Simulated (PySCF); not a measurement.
Isomers of C6H15FSi2, mass 162.070 u with the commonest isotopes. Level of theory: PBE0/pcSseg-1 in PySCF (dipole) on a GFN2-xTB geometry, gas phase. One conformer each, none proved a minimum here; rigid rotors.

Question: Order these by rotational constant B, largest first.
A. `[CH3:1][CH2:2][Si@@H:3]1[CH2:4][C@@H:5]([F:6])[CH2:7][C@@H:8]1[SiH3:9]` with C1–C2–Si3–C4 -175°, C2–Si3–C4–C5 -136°, Si3–C4–C5–F6 -79°, C4–C5–C7–C8 -50°, C5–C7–C8–Si9 165°
B. `[CH3:1][CH2:2]/[C:3](=[CH:4]/[SiH2:5][CH2:6][F:7])[CH2:8][SiH3:9]` with C1–C2–C3–C4 -68°, C3–C4–Si5–C6 -176°, C4–Si5–C6–F7 -179°, C2–C3–C8–Si9 -77°
C. `[CH3:1][SiH2:2][CH2:3][C@@H:4]1[CH2:5][CH2:6][SiH2:7][C@@H:8]1[F:9]` with C1–Si2–C3–C4 167°, Si2–C3–C4–C5 179°, C3–C4–C5–C6 -176°, C4–C5–C6–Si7 39°, C5–C6–Si7–C8 -15°, C6–Si7–C8–F9 106°

Answer: A (887.0 MHz), C (568.4 MHz), B (498.9 MHz).

Question: Order these by out-of-plane moment Σ m c² = (Ia + Ib − Ic)/2, largest first.
A. `[CH3:1][SiH2:2][CH2:3][C@@H:4]1[CH2:5][CH2:6][SiH2:7][C@@H:8]1[F:9]` with C1–Si2–C3–C4 167°, Si2–C3–C4–C5 179°, C3–C4–C5–C6 -176°, C4–C5–C6–Si7 39°, C5–C6–Si7–C8 -15°, C6–Si7–C8–F9 106°
B. `[CH3:1][CH2:2]/[C:3](=[CH:4]/[SiH2:5][CH2:6][F:7])[CH2:8][SiH3:9]` with C1–C2–C3–C4 -68°, C3–C4–Si5–C6 -176°, C4–Si5–C6–F7 -179°, C2–C3–C8–Si9 -77°
C. `[CH3:1][CH2:2][Si@@H:3]1[CH2:4][C@@H:5]([F:6])[CH2:7][C@@H:8]1[SiH3:9]` with C1–C2–Si3–C4 -175°, C2–Si3–C4–C5 -136°, Si3–C4–C5–F6 -79°, C4–C5–C7–C8 -50°, C5–C7–C8–Si9 165°

Answer: B (63.56 u·Å²), A (53.69 u·Å²), C (51.96 u·Å²).

Question: Order these by rotational constant C, smallest first.
A. `[CH3:1][CH2:2]/[C:3](=[CH:4]/[SiH2:5][CH2:6][F:7])[CH2:8][SiH3:9]` with C1–C2–C3–C4 -68°, C3–C4–Si5–C6 -176°, C4–Si5–C6–F7 -179°, C2–C3–C8–Si9 -77°
B. `[CH3:1][SiH2:2][CH2:3][C@@H:4]1[CH2:5][CH2:6][SiH2:7][C@@H:8]1[F:9]` with C1–Si2–C3–C4 167°, Si2–C3–C4–C5 179°, C3–C4–C5–C6 -176°, C4–C5–C6–Si7 39°, C5–C6–Si7–C8 -15°, C6–Si7–C8–F9 106°
C. `[CH3:1][CH2:2][Si@@H:3]1[CH2:4][C@@H:5]([F:6])[CH2:7][C@@H:8]1[SiH3:9]` with C1–C2–Si3–C4 -175°, C2–Si3–C4–C5 -136°, Si3–C4–C5–F6 -79°, C4–C5–C7–C8 -50°, C5–C7–C8–Si9 165°

Answer: A (424.2 MHz), B (515.0 MHz), C (615.5 MHz).

```json
{"SMILES": "CC/C(=C/[SiH2]CF)C[SiH3]", "point group": "C1", "Ia (u·Å²)": "305.64", "Ib (u·Å²)": "1012.89", "Ic (u·Å²)": "1191.40", "κ": "-0.88", "μa (D)": "2.85", "μb (D)": "1.51", "μc (D)": "0.31"}
{"SMILES": "C[SiH2]C[C@@H]1CC[SiH2][C@@H]1F", "point group": "C1", "Ia (u·Å²)": "199.67", "Ib (u·Å²)": "889.12", "Ic (u·Å²)": "981.40", "κ": "-0.95", "μa (D)": "0.38", "μb (D)": "1.54", "μc (D)": "0.82"}
{"SMILES": "CC[Si@@H]1C[C@@H](F)C[C@@H]1[SiH3]", "point group": "C1", "Ia (u·Å²)": "355.21", "Ib (u·Å²)": "569.78", "Ic (u·Å²)": "821.08", "κ": "-0.33", "μa (D)": "0.77", "μb (D)": "0.50", "μc (D)": "1.59"}
```

Run times: 3 timed runs behind this (PBE0/pcSseg-1 NMR shielding; inputs of 24 atoms) took 1.7 to 2.2 min of wall time each, on one thread of Arm Neoverse N1. The hosts were shared, so the times are rough.
